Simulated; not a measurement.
Results of a calculation; reference values are marked as such.
Xe, configuration [Kr] 4d10 5s2 5p4 6p2 (not the ground configuration).

Code: a radial shooting solver on a logarithmic mesh with Libxc functionals. Model: non-relativistic Kohn-Sham, OLYP, spin-polarised, spherical densities, point nucleus; open shells are filled with parallel spins first (spin-orbit coupling, left out, can overturn this in heavy ions); relativity is left out, which matters for an element this heavy.

Energy parts (eV):
part                       energy
total                 -196910.290
kinetic                196848.895
electron-nucleus      -466648.747
Hartree                 77890.242
exchange-correlation    -5000.680

Orbitals (lengths in bohr, moments of r in powers of bohr; <r^-3> diverges for s and p1/2; r(max) is where P^2 peaks):
orbital,occ.,eigenvalue (eV),<r^-3>,<r^2>,r(max),<r>
1s up,1,-32934.15,-,0.001060,0.01864,0.02815
1s down,1,-32934.06,-,0.001060,0.01864,0.02815
2s up,1,-5008.247,-,0.01719,0.1029,0.1210
2s down,1,-5008.195,-,0.01719,0.1029,0.1210
2p up,3,-4714.214,5195,0.01289,0.08039,0.1030
2p down,3,-4714.121,5195,0.01289,0.08039,0.1030
3s up,1,-1032.431,-,0.1170,0.2923,0.3203
3s down,1,-1032.345,-,0.1170,0.2923,0.3203
3p up,3,-908.0654,983.6,0.1116,0.2788,0.3105
3p down,3,-907.9651,983.6,0.1116,0.2788,0.3105
3d up,5,-677.0218,161.0,0.09315,0.2265,0.2809
3d down,5,-676.9262,161.0,0.09314,0.2265,0.2809
4s up,1,-194.2185,-,0.6276,0.6880,0.7458
4s down,1,-194.0780,-,0.6273,0.6882,0.7458
4p up,3,-150.0005,196.4,0.6859,0.7047,0.7765
4p down,3,-149.8521,196.3,0.6848,0.7050,0.7760
4d up,5,-74.0556,25.12,0.8786,0.7445,0.8682
4d down,5,-73.8123,25.22,0.8706,0.7447,0.8649
5s up,1,-28.5090,-,3.848,1.672,1.854
5s down,1,-26.5163,-,3.907,1.663,1.863
5p up,3,-17.7305,24.86,4.976,1.858,2.100
5p down,1,-15.8525,24.05,5.275,1.862,2.153
6s up,0,-3.6984,-,30.81,4.792,5.261
5d up,0,-3.3880,1.513,14.64,2.527,3.488
5d down,0,-2.6534,1.164,15.54,2.817,3.638
6p up,2,-2.0966,1.909,44.30,5.716,6.306

The highest occupied level is 6p up at -2.097 eV. The configuration is held as typed, so some empty levels lie below it. Spin moment in Bohr magnetons: 4. Summed over all electrons, <r^2> = 132.6 bohr^2, which gives a Langevin (diamagnetic) susceptibility term of -105 x 10^-6 cm^3/mol. The electron density at the nucleus is 1.112e+05 e/bohr^3. The spin density at the nucleus is -0.3468 e/bohr^3 (1s -0.2148, 2s 0.0354, 3s 0.0002, 4s 0.2356, 5s -0.4033).

The calculation behind this needed 0.23 s on one thread (processor not recorded).
